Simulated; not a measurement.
Consider the ligand exchange at a Mo–O bond: `[CH3][Mo](=[O])(=[O])[OH]` + NH₃ → `[CH3][Mo]([NH2])(=[O])=[O]` + H₂O.

Program: an electronic-structure code. Geometries: PBE0-D4/def2-TZVP. ΔE: electronic, gas phase. CBS: MP2 limit from def2 TZ/QZ plus the TZ coupled-cluster correction, frozen cores. This one scheme is used for every species. DFT in def2-TZVPP. def2 core potentials past Kr. For Mo outer-core shells are correlated without core-valence functions, which leaves a few kJ/mol of doubt a bond. Each species was taken in one conformer, which may not be the lowest.

```tsv
level	ΔE (kcal/mol)
B2PLYP	6.4
r2SCAN	7.0
HF/def2-QZVPP	7.1
HF/CBS(def2)	7.1
```

Problem. What does CCSD(T)/CBS give? (Best estimate.)

Solution. The calculation gave: +4.7 kcal/mol. The listed levels differ from it by 1.7, 2.3, 2.4, 2.4 kcal/mol.

Problem. What do rigid-rotor, harmonic-oscillator terms from PBE0-D4/def2-TZVP frequencies (298.15 K, 1 bar) make of the CCSD(T)/CBS value? (An estimate is asked.)

Solution. The calculation gave: ΔZPE = -0.3 kcal/mol, ΔH = +4.4 kcal/mol, ΔS = -3 J/(mol·K), ΔG = +4.6 kcal/mol.

Largest T1 diagnostic among the species: 0.025, so the coupled-cluster value is less sure than usual.

At CCSD(T), def2-SVP lies +0.8 kcal/mol from the extrapolated value and def2-TZVPP +0.4 kcal/mol. Leaving LDA and LC-ωPBE aside and taking each functional with its dispersion term where it has one, the values, not all of them listed here, spread over 2.3 kcal/mol, from HSE06-D4 to B97M-V. LDA lies −1.0 kcal/mol from PBE without D4. In def2-TZVPP, CCSD(T) changes the Hartree–Fock value by −2.1 kcal/mol (the triples alone add −0.2 kcal/mol) and MP2 changes it by −2.3 kcal/mol.

CCSD(T)/CBS has its own doubt, a few kJ/mol and more with outer-core shells, so smaller differences from it don't rank the levels.

Wall-clock times of runs on species here (3 to 10 atoms): LC-wPBE/def2-TZVPP single point, 0.75 s on 2 threads; CCSD(T)/def2-SVP single point (4 runs), 0.15 to 8.5 s each on 2 to 4 threads; PBE0-D4/def2-TZVP relaxation (4 runs), 0.8 to 20 s each on 2 to 4 threads; CCSD(T)/def2-TZVPP single point (4 runs), 0.3 s to 3.2 min each on 2 to 4 threads. They ran on various AMD EPYC and Intel Xeon processors (where recorded). Some hosts were shared, so the times are rough. The program was a development build.
